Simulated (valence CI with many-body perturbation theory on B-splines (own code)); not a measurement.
# Hyperfine factors and g values of Es58+

Level of theory: configuration interaction combined with many-body perturbation theory (CI+MBPT): five valence electrons over a frozen Dirac-Fock core [Kr], a basis of 7 s, 7 p, 8 d, 6 f, 4 g, 1 h functions for each j, with the one-electron correlation potential Σ1 (screened to all orders), the two-electron term Σ2, the three-electron term Σ3, Breit, model QED; selected single and double excitations, second order for the rest, scaled by the run's own slope (own B-spline code, finite nucleus).

The last digits are not significant, and no measured levels were compared; by estimate large intervals hold to a few tenths of a per cent, small ones and those within an open d or f shell to about a per cent. Excitations out of the core, of the other parity, are not computed and may begin above about 208 eV (a cautious bound); beyond it only levels of the ground parity were kept, without lifetimes.

A/g_I is the dipole constant over the nuclear g factor μ/I (μ in nuclear magnetons, uniformly magnetised nucleus), B/Q the quadrupole constant per barn. Both hold the static response of the core; the bare values leave it out. Large factors of s and p1/2 electrons are usually good to 5 to 10 %; those of open d and f shells near neutrality can be off by tens of per cent, and small factors of p3/2, d and f electrons come from cancelling terms and can be off by a factor of two or in sign, in half-filled shells by more. B is blank for J = 1/2, where it vanishes, and for nearly pure S terms. Energies count from the lowest level.

Levels are named by their leading jj configuration (3d3/2^4 stands for four electrons in 3d with j = 3/2), which in mixed levels can hold well under half, so a name can repeat and another be missing. Letters in brackets count levels of one name in rising energy.

| Level | E (cm⁻¹) | g | A/g_I (MHz) | A/g_I bare | B/Q (MHz/b) | B/Q bare |
| --- | --- | --- | --- | --- | --- | --- |
| (4d3/2^4 4d5/2) J=5/2 | 0 | 1.228 | 30300 | 31900 | 67400 | 64700 |
| (4d3/2^3 4d5/2^2) J=5/2 [a] | 611190 | 1.319 | 15600 | 17800 | 20600 | 19600 |
| (4d3/2^3 4d5/2^2) J=7/2 [a] | 664480 | 1.170 | 34300 | 35400 | 78300 | 75700 |
| (4d3/2^3 4d5/2^2) J=3/2 [a] | 673280 | 1.113 | 47300 | 48100 | 59700 | 57600 |
| (4d3/2^3 4d5/2^2) J=11/2 | 675310 | 1.090 | 47300 | 47800 | -11400 | -11800 |
| (4d3/2^3 4d5/2^2) J=9/2 | 699660 | 1.127 | 41500 | 42200 | 74900 | 72300 |
| (4d3/2^3 4d5/2^2) J=5/2 [b] | 718250 | 1.119 | 43100 | 43800 | -7700 | -7330 |
| (4d3/2^3 4d5/2^2) J=7/2 [b] | 736580 | 1.056 | 52700 | 53000 | -88100 | -85200 |
| (4d3/2^3 4d5/2^2) J=1/2 | 740650 | 1.703 | -30500 | -25500 |  |  |
| (4d3/2^3 4d5/2^2) J=3/2 [b] | 826470 | 0.810 | 85100 | 83600 | -84200 | -81500 |
| (4d3/2^2 4d5/2^3) J=5/2 [a] | 1268800 | 1.344 | 8320 | 10600 | 2420 | 2360 |
| (4d3/2^2 4d5/2^3) J=7/2 [a] | 1313100 | 1.209 | 29100 | 30500 | -1430 | -1390 |
| (4d3/2^2 4d5/2^3) J=11/2 | 1319100 | 1.094 | 45600 | 46100 | 587 | 597 |
| (4d3/2^2 4d5/2^3) J=9/2 [a] | 1326300 | 1.142 | 38700 | 39600 | -3850 | -3740 |
| (4d3/2^2 4d5/2^3) J=1/2 [a] | 1346500 | 0.408 | 146000 | 142000 |  |  |
| (4d3/2^2 4d5/2^3) J=13/2 | 1347000 | 1.068 | 49600 | 50000 | -14.4 | 13.6 |
| (4d3/2^2 4d5/2^3) J=3/2 [a] | 1355800 | 1.157 | 37300 | 38300 | 210 | 155 |
| (4d3/2^2 4d5/2^3) J=5/2 [b] | 1359200 | 1.019 | 56500 | 56500 | -3960 | -3790 |
| (4d3/2^2 4d5/2^3) J=9/2 [b] | 1387900 | 1.102 | 44700 | 45300 | 845 | 822 |
| (4d3/2^2 4d5/2^3) J=7/2 [b] | 1397800 | 0.983 | 61900 | 61700 | -2190 | -2110 |
| (4d3/2^2 4d5/2^3) J=3/2 [b] | 1404700 | 0.866 | 78300 | 77200 | 4130 | 4080 |
| (4d3/2^2 4d5/2^3) J=5/2 [c] | 1404900 | 1.052 | 51700 | 51900 | 3130 | 2960 |
| (4d3/2^2 4d5/2^3) J=1/2 [b] | 1435300 | 1.735 | -44800 | -39700 |  |  |
| (4d3/2^2 4d5/2^3) J=7/2 [c] | 1439300 | 1.027 | 55700 | 55800 | 1930 | 1860 |
| (4d3/2^2 4d5/2^3) J=9/2 [c] | 1479700 | 1.102 | 44600 | 45200 | 11100 | 10800 |
| (4d3/2^2 4d5/2^3) J=3/2 [c] | 1544600 | 1.178 | 34000 | 35100 | -9590 | -9320 |
| (4d3/2^2 4d5/2^3) J=5/2 [d] | 1568700 | 1.175 | 34100 | 35200 | 8400 | 8160 |
| (4d3/2 4d5/2^4) J=5/2 [a] | 1982000 | 1.265 | 18000 | 19700 | -24100 | -23000 |
| (4d3/2 4d5/2^4) J=7/2 [a] | 2028600 | 1.179 | 33700 | 34800 | -83300 | -80500 |
| (4d3/2 4d5/2^4) J=3/2 [a] | 2039900 | 1.032 | 50400 | 50400 | -61100 | -59000 |
| (4d3/2 4d5/2^4) J=11/2 | 2040000 | 1.075 | 47800 | 48200 | 11100 | 11400 |
| (4d3/2 4d5/2^4) J=9/2 | 2068000 | 1.118 | 41800 | 42500 | -82900 | -80100 |
| (4d3/2 4d5/2^4) J=5/2 [b] | 2088600 | 1.109 | 43000 | 43600 | 12800 | 12300 |
| (4d3/2 4d5/2^4) J=7/2 [b] | 2104400 | 1.027 | 54100 | 54200 | 94900 | 91800 |
| (4d3/2 4d5/2^4) J=1/2 | 2127600 | 1.455 | -22200 | -19500 |  |  |
| (4d3/2 4d5/2^4) J=3/2 [b] | 2208700 | 0.845 | 83800 | 82700 | 90900 | 88000 |
| (4d5/2^5) J=5/2 | 2734400 | 1.167 | 32400 | 33400 | -78900 | -75900 |

Time and hardware: the calculation behind this took 6.2 min of wall time on one thread of Intel Xeon at 2.3 GHz. The host was shared, so the time is rough.
